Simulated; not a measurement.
Reactions of CH5ClSiZn, SMILES `[CH3][Zn][SiH2]Cl`.

Program: an electronic-structure code. Geometries: PBE0-D4/def2-TZVP. ΔE: electronic, gas phase. CBS: MP2 limit from def2 TZ/QZ plus the TZ coupled-cluster correction, frozen cores. This one scheme is used for every species. DFT in def2-TZVPP. B3LYP here is the variant with VWN-RPA as its local correlation; programs differ in this. Elements past krypton have def2 core potentials. For Ge, Sb outer-core shells are correlated without core-valence functions, which leaves a few kJ/mol of doubt a bond. Scalar relativity is left out up to krypton. Each species was taken in one conformer, which may not be the lowest.

```tsv
reaction	ωB97X-V (kJ/mol)	B3LYP-D4 (kJ/mol)
`[CH3][Zn][SiH2]Cl` + `[NH2][GeH3]` → `Cl[SiH2][NH][GeH3]` + `[CH3][ZnH]`	-56	-55
`[CH3][Zn][SiH2]Cl` + `[SiH3]N[SiH3]` → `[CH3][Zn][N]([SiH3])[SiH3]` + `[SiH3]Cl`	-28	-26
`[CH3][Zn][SiH2]Cl` + `C[SiH2]F` → `F[SiH2]C[SiH2]Cl` + `[CH3][ZnH]`	12	16
`[CH3][Zn][SiH2]Cl` + `CO[SiH](O)F` → `CO[SiH](F)O[SiH2]Cl` + `[CH3][ZnH]`	-97	-100
`[CH3][Zn][SiH2]Cl` + `[SbH3]` → `Cl[SiH2][SbH2]` + `[CH3][ZnH]`	-8	-10
`[CH3][Zn][SiH2]Cl` + `BN[SiH2][SiH3]` → `BN([SiH2][SiH3])[SiH2]Cl` + `[CH3][ZnH]`	-35	-35
`[CH3][Zn][SiH2]Cl` + `B[SiH](O)F` → `B[SiH](F)OC` + `Cl[SiH2][ZnH]`	76	76
`[CH3][Zn][SiH2]Cl` + H–F → `F[SiH2]Cl` + `[CH3][ZnH]`	-122	-119
`[CH3][Zn][SiH2]Cl` + `C=N` → `[CH3][Zn][CH]=N` + `[SiH3]Cl`	45	47
`[CH3][Zn][SiH2]Cl` + `[NH2][Zn][OH]` → `C[O][Zn][NH2]` + `Cl[SiH2][ZnH]`	89	88
```

(1) Give the CCSD(T)/CBS values in the same order. (An estimate is asked.)

Largest T1 diagnostic: 0.017, for `[NH2][Zn][OH]`.

Answers

(1) Computed: -55, -35, 14, -96, -12, -35, 89, -114, 46, 103 kJ/mol.

Wall-clock times of runs on species here (2 to 15 atoms): PBE0-D4/def2-TZVPP single point (24 runs), 0.15 to 6.5 s each on 2 to 4 threads, plus one NVIDIA H100 GPU for 3 of the runs; PBE0-D4/def2-TZVP vibrational analysis (21 runs), 1.2 s to 2.8 min each on 2 to 4 threads, plus one NVIDIA H100 GPU for one of the runs. They ran on various AMD EPYC and Arm Neoverse processors (where recorded). Some hosts and some GPUs were shared, and the program was a development build.
